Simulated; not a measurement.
Consider the formal exchange of groups at the Se–Si bond: `[SeH][SiH]1BO1` + `C1OCS1` → `[SeH]C1OCS1` + `B1O[SiH2]1`.

Computed with an electronic-structure code on PBE0-D4/def2-TZVP structures; ΔE is electronic, products minus reactants. CCSD(T)/CBS adds triple-zeta CCSD(T) − MP2 to the extrapolated MP2 energy (def2 sets, frozen cores). For Se outer-core shells are correlated without core-valence functions, which leaves a few kJ/mol of doubt a bond. Scalar relativity is left out up to krypton. Each species was taken in one conformer, which may not be the lowest.

`[SeH][SiH]1BO1`:

Cartesian coordinates in Å:
```
Se 2.110 0.557 -0.389
Si -0.009 -0.214 -0.397
B -1.486 0.730 0.326
O -0.856 -0.135 1.134
H 2.697 -0.785 -0.275
H -0.040 -1.603 -0.903
H -2.415 1.450 0.505
```

`C1OCS1`:

Z-matrix (Å, degrees):
```
C
S 1 1.828
O 1 1.416 2 94.4
H 1 1.094 2 113.6 3 116.5
H 1 1.094 2 113.5 3 -116.4
C 2 1.828 1 72.2 3 0.4
H 6 1.093 2 113.6 1 -116.8
H 6 1.094 2 113.5 1 116.1
```

`[SeH]C1OCS1`:

Cartesian coordinates in Å:
```
Se 1.536 1.192 1.115
C 0.036 0.727 -0.060
O -0.803 -0.305 0.397
C -0.433 -1.315 -0.526
S 0.614 -0.192 -1.517
H 0.744 2.084 1.978
H -0.524 1.638 -0.269
H 0.130 -2.124 -0.054
H -1.300 -1.705 -1.063
```

`B1O[SiH2]1`:

```xyz
6

B    -1.150    0.027    0.078
O    -0.282   -0.025    1.098
Si    0.698   -0.008   -0.355
H    -2.338    0.058    0.056
H     1.505   -1.245   -0.474
H     1.567    1.192   -0.403
```

| species | SCS-MP2/def2-TZVPP energy (Eh) |
| --- | --- |
| `[SeH][SiH]1BO1` | -2790.86661 |
| `C1OCS1` | -551.21083 |
| `[SeH]C1OCS1` | -2951.30108 |
| `B1O[SiH2]1` | -390.73871 |

Task: Work out ΔE.

Result: ΔE = (-2951.30108) + (-390.73871) − (-2790.86661) − (-551.21083) = 0.03765 Eh = +23.6 kcal/mol. CCSD(T)/CBS gives +24.5 kcal/mol.

Largest T1 diagnostic among the species: 0.017.

In def2-TZVPP, CCSD(T) changes the Hartree–Fock value by −3.6 kcal/mol (the triples alone add −0.7 kcal/mol) and MP2 changes it by −3.6 kcal/mol. The D4 term adds −0.9 kcal/mol with B3LYP and −0.5 kcal/mol with PBE0; it sums over pairs of atoms, weighted by their polarisabilities, and B3LYP, whose exchange is more repulsive, gets the larger term.

B3LYP here is the variant with VWN-RPA as its local correlation; programs differ in this.

Wall-clock times of runs on species here (6 to 9 atoms): PBE0-D4/def2-TZVPP single point (4 runs), 1.5 to 3.8 s each on 2 to 4 threads; PBE0-D4/def2-TZVP relaxation (4 runs), 11 to 40 s each on 2 to 4 threads; PBE0-D4/def2-TZVP vibrational analysis (3 runs), 34 s to 1.8 min each on 2 threads; CCSD(T)/def2-TZVPP single point (4 runs), 11 s to 3.8 min each on 2 to 4 threads. They ran on various Arm Neoverse and Intel Xeon processors. The hosts were shared, and the program was a development build.
